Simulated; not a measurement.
trans-[Ni(NH3)2(en)2]2+ (C₄H₂₂N₆Ni²⁺), relaxed as a triplet with UKS PBE-D4/def2-SVP, starting from the GFN2-xTB (ALPB water) geometry. Force threshold 0.03 eV/Å.

Another isomer (triplet) lies 0.04 eV lower at PBE0-D4/def2-TZVP; other spin states weren't run for this one.

Start:

| atom | x (Å) | y (Å) | z (Å) |
| --- | --- | --- | --- |
| C1 | -1.130 | -0.328 | 2.747 |
| C2 | 0.246 | -0.990 | 2.807 |
| C3 | 0.529 | -0.077 | -2.943 |
| C4 | 0.347 | 1.404 | -2.622 |
| N5 | 1.740 | 1.182 | 0.575 |
| N6 | -1.735 | -1.194 | -0.552 |
| N7 | -1.113 | 0.718 | 1.715 |
| N8 | 0.600 | -1.480 | 1.466 |
| N9 | 1.057 | -0.751 | -1.748 |
| N10 | -0.542 | 1.523 | -1.456 |
| Ni11 | 0.002 | 0.001 | -0.003 |
| H12 | 2.608 | 0.671 | 0.431 |
| H13 | 1.723 | 1.447 | 1.556 |
| H14 | 1.812 | 2.044 | 0.042 |
| H15 | -1.552 | -1.786 | -1.358 |
| H16 | -2.540 | -0.617 | -0.786 |
| H17 | -2.034 | -1.810 | 0.200 |
| H18 | -0.637 | 1.540 | 2.084 |
| H19 | -2.067 | 1.005 | 1.508 |
| H20 | -1.385 | 0.075 | 3.733 |
| H21 | -1.882 | -1.073 | 2.486 |
| H22 | 0.991 | -0.259 | 3.126 |
| H23 | 0.232 | -1.799 | 3.546 |
| H24 | 0.085 | -2.340 | 1.282 |
| H25 | 1.588 | -1.723 | 1.445 |
| H26 | 2.044 | -0.513 | -1.653 |
| H27 | 1.013 | -1.760 | -1.875 |
| H28 | 1.197 | -0.190 | -3.804 |
| H29 | -0.436 | -0.514 | -3.205 |
| H30 | 1.315 | 1.846 | -2.383 |
| H31 | -0.056 | 1.925 | -3.497 |
| H32 | -1.498 | 1.345 | -1.761 |
| H33 | -0.522 | 2.478 | -1.106 |

| step | energy (eV) | largest force component (eV/Å) | SCF passes |
| --- | --- | --- | --- |
| 1 | -54442.2101 | 1.093 | 42 |
| 2 | -54442.3580 | 0.522 | 22 |
| 3 | -54442.3869 | 0.063 | 21 |
| 4 | -54442.3888 | 0.035 | 22 |
| 5 | -54442.3890 | 0.007 | 16 |

Force components are those of the run's own axes.

End:

Cartesian coordinates in Å:
```
C -1.1173 -0.3153 2.7328
C 0.2428 -0.9979 2.7836
C 0.5434 -0.0766 -2.9166
C 0.3252 1.3965 -2.6017
N 1.7451 1.1885 0.5663
N -1.7397 -1.1975 -0.5614
N -1.1035 0.7470 1.6924
N 0.6006 -1.4962 1.4291
N 1.0720 -0.7647 -1.7094
N -0.5698 1.5206 -1.4209
Ni 0.0006 0.0002 -0.0013
H 2.6488 0.6994 0.4609
H 1.7539 1.5037 1.5495
H 1.8707 2.0600 0.0268
H -1.5910 -1.8315 -1.3629
H -2.5737 -0.6506 -0.8302
H -2.0889 -1.8201 0.1846
H -0.6666 1.5950 2.0859
H -2.0711 1.0399 1.4902
H -1.3878 0.0766 3.7359
H -1.9047 -1.0521 2.4679
H 1.0217 -0.2748 3.1050
H 0.2381 -1.8056 3.5456
H 0.1181 -2.3934 1.2643
H 1.6004 -1.7471 1.4105
H 2.0834 -0.5732 -1.6375
H 1.0233 -1.7857 -1.8452
H 1.2118 -0.1881 -3.7962
H -0.4209 -0.5517 -3.1954
H 1.2951 1.8796 -2.3582
H -0.0711 1.9271 -3.4928
H -1.5456 1.3987 -1.7331
H -0.5432 2.4893 -1.0683
```

By distances, no bond broke or formed. The bond that changes most is C1–H21, from 1.09 to 1.11 Å (atoms count from 1).

No frequencies were taken in this run, so the end may be a saddle point.

It took 18 s on 2 threads of AMD EPYC 7R13 on a shared host and a share (18 GiB) of an NVIDIA H100 80GB HBM3, peak host memory 1 GiB.
